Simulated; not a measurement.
Reactions of `F[SiH2][S][AlH2]`.

Calculated with an electronic-structure code (gas phase, PBE0-D4/def2-TZVP geometries, no zero-point term in ΔE). CBS: MP2 limit from def2 TZ/QZ plus the TZ coupled-cluster correction, frozen cores. This one scheme is used for every species, atoms too. DFT in def2-TZVPP. Open shells (•) are unrestricted, without spin–orbit coupling. Spin–orbit coupling would lower the free atoms: a little for Al, F, S, Si. Elements past krypton have def2 core potentials. For Ge, I, Se outer-core shells are correlated without core-valence functions, so the limit isn't a true one: a few kJ/mol of doubt a bond, and 10 to 20 or more in all where bonds break to atoms. Scalar relativity is left out up to krypton. One conformer a species, not always the lowest.

| reaction | CCSD(T)/CBS(def2) (eV) |
| --- | --- |
| `F[SiH2][S][AlH2]` + NH₃ → `N[SiH2][S][AlH2]` + H–F | 0.84 |
| `F[SiH2][S][AlH2]` → Al• + F• + 4 H• + S• + Si• | 26.03 |
| `F[SiH2][S][AlH2]` → `[AlH2][SH]` + `F[SiH]` | 2.86 |
| `F[SiH2][S][AlH2]` + `N=CF` → `F/C=N/[SiH2]F` + `[AlH2][SH]` | ? |
| `F[SiH2][S][AlH2]` + `N[SiH](F)F` → `F[SiH2]N[SiH](F)F` + `[AlH2][SH]` | -0.05 |
| `F[SiH2][S][AlH2]` + `O[SiH2][SiH3]` → `F[SiH2]O[SiH2][SiH3]` + `[AlH2][SH]` | ? |
| `F[SiH2][S][AlH2]` + `[F][GeH2][Cl]` → `F[SiH2][GeH]([F])[Cl]` + `[AlH2][SH]` | 0.74 |
| `F[SiH2][S][AlH2]` + `B[SeH]` → `B[Se][SiH2]F` + `[AlH2][SH]` | ? |
| `F[SiH2][S][AlH2]` + ethylene → `C=C[SiH2][S][AlH2]` + H–F | 1.35 |
| `F[SiH2][S][AlH2]` + HI → `F[SiH2]I` + `[AlH2][SH]` | -0.16 |

Problem. Fill in the missing values. (An estimate is asked.)

Solution. The program gave: `F[SiH2][S][AlH2]` + `N=CF` → `F/C=N/[SiH2]F` + `[AlH2][SH]`: +0.07 eV; `F[SiH2][S][AlH2]` + `O[SiH2][SiH3]` → `F[SiH2]O[SiH2][SiH3]` + `[AlH2][SH]`: -0.62 eV; `F[SiH2][S][AlH2]` + `B[SeH]` → `B[Se][SiH2]F` + `[AlH2][SH]`: +0.13 eV.

Largest T1 diagnostic: 0.018, for Al•.

Wall times of runs on species here (2 to 12 atoms): PBE0-D4/def2-TZVPP single point (20 runs), 0.15 to 5.5 s each on 2 to 4 threads; CCSD(T)/def2-TZVPP single point (20 runs), 0.25 s to 7.2 min each on 2 to 4 threads, plus one NVIDIA H100 GPU for 2 of the runs; PBE0-D4/def2-TZVP relaxation (20 runs), 0.76 s to 3.4 min each on 2 to 4 threads; PBE0-D4/def2-TZVP vibrational analysis (16 runs), 1.2 s to 3.6 min each on 2 to 4 threads. They ran on various AMD EPYC, Arm Neoverse and Intel Xeon processors (where recorded). Some hosts and some GPUs were shared with other jobs. The program was a development build.
